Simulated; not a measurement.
Polarisabilities and homonuclear dispersion coefficients (atomic units). Code: a radial shooting solver on a logarithmic mesh with Libxc functionals. Model: scalar-relativistic Kohn-Sham, LB94 model potential, spin-polarised, spherical densities, finite nucleus; open shells are filled with parallel spins first (spin-orbit coupling, left out, can overturn this in heavy ions); Fermi nuclear charge, rms radius of each element as measured or else 0.836 A^(1/3) + 0.57 fm. Response by self-consistent Sternheimer equations with the Hartree and adiabatic LDA kernel, the relativistic mass of each level held fixed and spin-orbit coupling left out. For heavy and open-shell atoms this level of theory can miss by tens of per cent. "Uncoupled" leaves out the induced potential. Quadrupole and octupole values are given only where no p, d or f shell is open.

| species | configuration | alpha1 (bohr^3) | alpha1, uncoupled | C6 | recommended alpha1 |
|---|---|---|---|---|---|
| Tc | [Kr] 4d5 5s2 | 61.00 | 118.8 | 639.7 | 79 +/- 10 |
| Tc+ | [Kr] 4d5 5s1 | 28.99 | 46.73 | 206.4 | - |
| Tc2+ | [Kr] 4d5 | 8.967 | 12.92 | 48.60 | - |
| Tc3+ | [Kr] 4d4 | 5.529 | 7.939 | 25.44 | - |
| Tc4+ | [Kr] 4d3 | 3.681 | 5.359 | 14.49 | - |
| Tc5+ | [Kr] 4d2 | 2.592 | 3.864 | 8.751 | - |
| Tc6+ | [Kr] 4d1 | 1.906 | 2.924 | 5.525 | - |

Recommended values: Schwerdtfeger and Nagle, table of static dipole polarisabilities (2023 update), measured or computed.

Cost: 7 timed runs behind this took 0.94 to 1.2 s of wall time each (median 1 s), on one thread (processor not recorded).
